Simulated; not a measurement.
Reaction (redistribution): `FC(F)(F)C1=CC(C(F)(F)F)=[O+][Zn-]([Cl])[O]1` + `CC(C)[O][Sn][Cl]` → `CC(C)[O][Zn][Cl]` + `FC(F)(F)C1=CC(C(F)(F)F)=[O+][Sn-]([Cl])[O]1`

Calculated with an electronic-structure code (gas phase, PBE0-D4/def2-TZVP geometries, no zero-point term in ΔE). CCSD(T)/CBS is the MP2 limit (def2-TZVPP, def2-QZVPP) plus CCSD(T) − MP2 in def2-TZVPP, frozen cores. DFT in def2-TZVPP. B3LYP here is the variant with VWN-RPA as its local correlation; programs differ in this. Elements past krypton have def2 core potentials. For Sn outer-core shells are correlated without core-valence functions, which leaves a few kJ/mol of doubt a bond. Scalar relativity is left out up to krypton. Each species was taken in one conformer, which may not be the lowest.

(1) Is it downhill or uphill in electronic energy at CCSD(T)/CBS, and by how much? (Best estimate.)

(2) What do these levels give: PBE-D4, r2SCAN-D4, PBE0-D4, B3LYP-D4, ωB97X-V, ωB97M-V, B2PLYP, r2SCAN, SCS-MP2/def2-TZVPP, CCSD/def2-TZVPP, CCSD(T)/def2-TZVPP, MP2/def2-QZVPP? (Best estimate.)

Largest T1 diagnostic among the species: 0.016.

Answers

(1) The program gave: Uphill: ΔE = +0.19 eV.

(2) The program gave: PBE-D4 0.07, r2SCAN-D4 0.13, PBE0-D4 0.16, B3LYP-D4 0.14, ωB97X-V 0.16, ωB97M-V 0.15, B2PLYP 0.17, r2SCAN 0.13, SCS-MP2/def2-TZVPP 0.18, CCSD/def2-TZVPP 0.24, CCSD(T)/def2-TZVPP 0.21, MP2/def2-QZVPP 0.12 eV.

In def2-TZVPP, CCSD(T) changes the Hartree–Fock value by −0.19 eV (the triples alone add −0.02 eV) and MP2 by −0.26 eV. From PBE to PBE0 (25 % exact exchange), in def2-TZVPP and without D4, ΔE moves by +0.08 eV.

Wall times of runs on species here (13 to 16 atoms): PBE-D4/def2-TZVPP single point (4 runs), 1.9 to 8.5 s each; B3LYP-D4/def2-TZVPP single point (4 runs), 2.6 to 11 s each; MP2/def2-QZVPP single point (2 runs), 5.5 to 6 s each; PBE0-D4/def2-TZVP vibrational analysis (3 runs), 98 s to 5.4 min each. They ran on one NVIDIA H100 GPU, with 2 to 11 threads of AMD EPYC 7R13. The hosts and some GPUs were shared with other jobs. The program was a development build.
